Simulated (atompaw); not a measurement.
# nitrogen: PAW (atompaw) pseudisation with PBE, non-relativistic reference atom.

| Property | Result |
| --- | --- |
| Element | N |
| Generator | atompaw 4.2.0.5 |
| Type | PAW |
| Functional | PBE |
| Relativity | non-relativistic |
| Frozen core | [He] |
| Valence charge | 5 |
| Reference configuration | 2s2 2p3 |
| Partial waves | 2s (bound): rc 1.20 bohr; 2s channel at -0.95 Ry: rc 1.35 bohr; 2p (bound): rc 1.35 bohr; 2p channel at 2.1 Ry: rc 1.35 bohr |
| Local potential | troulliermartins scheme with l = 2 at -0.5 Ry, radius 0.90 bohr |
| Core correction | smooth core density matched at 1.20 bohr |
| Augmentation charge | sinc compensation charge, radius 1.30 bohr; PAW radius 1.35 bohr; waves and projectors: custom rrkj gramschmidtortho |

All-electron outer shells of the reference configuration (PBE, non-relativistic, ld1.x):

```
shell  level (eV)  outermost node (bohr)  outermost maximum (bohr)
   2s      -18.56                   0.32                      1.02
   2p       -7.10                      –                      0.98
```

(1) Estimate the cutoffs (Ry, on a coarse ladder) from which the occupation-weighted sum of valence levels, in a spherical-Bessel basis at the reference potential, stays within 10 and 1 mRy of its value at 400 Ry.

(2) What does a ghost test show?

(3) Is the overlap operator S = 1 + Σ q|β⟩⟨β| positive definite (Bessel basis up to 400 Ry)?

(4) Which valence shell sets the plane-wave cutoff?

Answers

(1) 35 Ry and 45 Ry.

(2) No extra level below or beside the all-electron valence levels (s, p, d, f tested).

(3) Yes: its lowest eigenvalue is 0.21 (s channel).

(4) 2p: its level needs 40 Ry to come within 1 mRy, against 21 Ry for 2s.

The atompaw run behind this took 0.3 s (wall time) on one thread (processor not recorded).
